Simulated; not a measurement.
The numbers below are computed, except where a source is named.
Cu IV, configuration [Ar] 3d8. Code: a radial shooting solver on a logarithmic mesh with Libxc functionals. Model: scalar-relativistic Kohn-Sham, PBE, spin-polarised, spherical densities, point nucleus; open shells are filled with parallel spins first.

Local quantities along the radius. ELF = 1/(1 + alpha^2) is the electron localisation function; alpha = (tau - tau_W)/tau_unif compares the Pauli kinetic energy density with that of the uniform gas (summed over spins). tau is taken from the large components.

r (bohr)	ELF	alpha
0.002797	1.000	0.01770
0.003556	1.000	0.01843
0.004521	1.000	0.01961
0.005747	1.000	0.02139
0.007247	0.999	0.02395
0.009213	0.999	0.02791
0.01171	0.999	0.03404
0.01489	0.998	0.04392
0.01893	0.996	0.06078
0.02406	0.992	0.09167
0.03059	0.977	0.1531
0.03889	0.925	0.2853
0.04943	0.750	0.5770
0.06284	0.444	1.119
0.07925	0.288	1.573
0.1007	0.370	1.306
0.1281	0.624	0.7755
0.1628	0.790	0.5151
0.207	0.791	0.5134
0.2631	0.544	0.9153
0.3345	0.217	1.898
0.4252	0.315	1.475
0.5406	0.661	0.7162
0.6872	0.776	0.5370
0.8736	0.726	0.6141
1.102	0.538	0.9263
1.401	0.253	1.719
1.78	0.074	3.531
2.263	0.016	7.936
2.877	0.002	22.12

On this mesh the ELF has minima near r = 0.079, 0.38 bohr, which separate the shells, and maxima near 0.18 (0.81), 0.69 (0.78).

Run time: the run behind this took 0.19 s of wall time on one thread (processor not recorded).
